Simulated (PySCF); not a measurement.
Calculated NMR data

One computed conformer, fast rotation and ring inversion assumed for equivalent nuclei, gas phase, no relativistic terms. NMR shieldings at PBE0/pcSseg-1/GIAO; geometry: GFN2-xTB; PySCF.

Chemical shifts δ = σref − σ; TMS for 1H and 13C, all at this level. Splittings of carbon signals by F and P are missing where no couplings were computed. Where no couplings were computed, multiplicities follow the n + 1 count of equivalent neighbours, and m marks all less simple cases (inequivalent or close neighbours, rings, F or P nearby). Shifts are as computed. Against solution values, carbons near 30 ppm lie about +3 ppm off and those near 130 ppm about +5 ppm. Of 1211 compounds with measured shifts, 218 miss one by over three times the rms of a fit or turn the order of signals round; such compounds aren't used in these exercises.

Compound 1 (C9H8N2). 1H NMR (500 MHz, computed): δ 8.02 (m, 1H), 7.87 (m, 1H), 7.75 (s, 1H), 7.64 (d, 1H), 7.38 (d, 1H), 2.50 (s, 3H). 13C{1H} NMR (computed): δ 161.2 (CH2), 157.3 (C), 140.5 (CH), 139.8 (C), 139.3 (CH), 129.5 (CH), 123.9 (C), 102.1 (C), 23.3 (CH3). Structure: `C1=C(C)C=CC(N=C)=C1C#N`.

Compound 2 (C4H5FN2). 1H NMR (500 MHz, computed): δ 6.95 (m, 1H), 6.53 (m, 1H), 3.63 (s, 3H). 13C{1H} NMR (computed): δ 157.4, 130.1, 118.7, 30.6. Structure: `n1(C)ccnc1F`.

Compound 3 (C9H12N2). 1H NMR (500 MHz, computed): δ 5.24 (d, 1H), 5.06 (s, 1H), 3.87 (m, 1H), 2.97 (s, 6H), 2.08 (s, 3H). 13C{1H} NMR (computed): δ 161.1 (C), 157.2 (C), 120.0 (C), 114.4 (CH), 108.0 (CH), 42.1 (CH3), 39.5 (CH), 18.6 (CH3). Structure: SMILES CC1=C[C@H](C#N)C(N(C)C)=C1.

Run times: 3 timed runs behind this (PBE0/pcSseg-1 NMR shielding; inputs of 12 to 23 atoms) needed 9.7 to 60 s of wall time each, on one thread of Intel Xeon 6975P-C (where recorded). Some hosts were shared with other jobs, which can slow a run.
